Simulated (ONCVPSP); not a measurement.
## Pseudopotential generation for As (Z = 33): ONCV, PBEsol, scalar-relativistic.

* Element: As
* Generator: ONCVPSP 4.0.1
* Type: optimised norm-conserving Vanderbilt (ONCV)
* Functional: PBEsol
* Relativity: scalar-relativistic
* Frozen core: [Ar] 3d10
* Valence charge: 5
* Reference configuration: 4s1 4p4
* Partial waves: 4s: rc 1.40 bohr, ncon 4, nbas 7, qcut 5.7 1/bohr, 1 projector; 4p: rc 1.40 bohr, ncon 4, nbas 7, qcut 6.1 1/bohr, 3 projectors, debl 1.6 Ha; d scattering state at 0.04 Ha: rc 1.40 bohr, ncon 4, nbas 7, qcut 7.8 1/bohr, local
* Local potential: the d channel
* Core correction: Teter function fitted to the true core (icmod 2), fcfact 0.55

All-electron outer shells of the reference configuration (PBEsol, scalar-relativistic, ld1.x):

```csv
shell,level (eV),outermost node (bohr),outermost maximum (bohr)
3p,-135.16,0.22,0.52
3d,-42.29,–,0.47
4s,-15.38,0.73,1.61
4p,-5.84,0.78,1.95
```

Question: Does this generation succeed?

Answer: No. ONCVPSP 4.0.1 stopped with "optimize: ERROR ps0norm > uunorm, code will stop": the continuity conditions at rc already need more norm inside rc than the all-electron wave has, so norm conservation cannot be met. It happened in the d channel.

Time and hardware: the ONCVPSP run behind this lasted 1.5 s of wall time on one thread (processor not recorded).
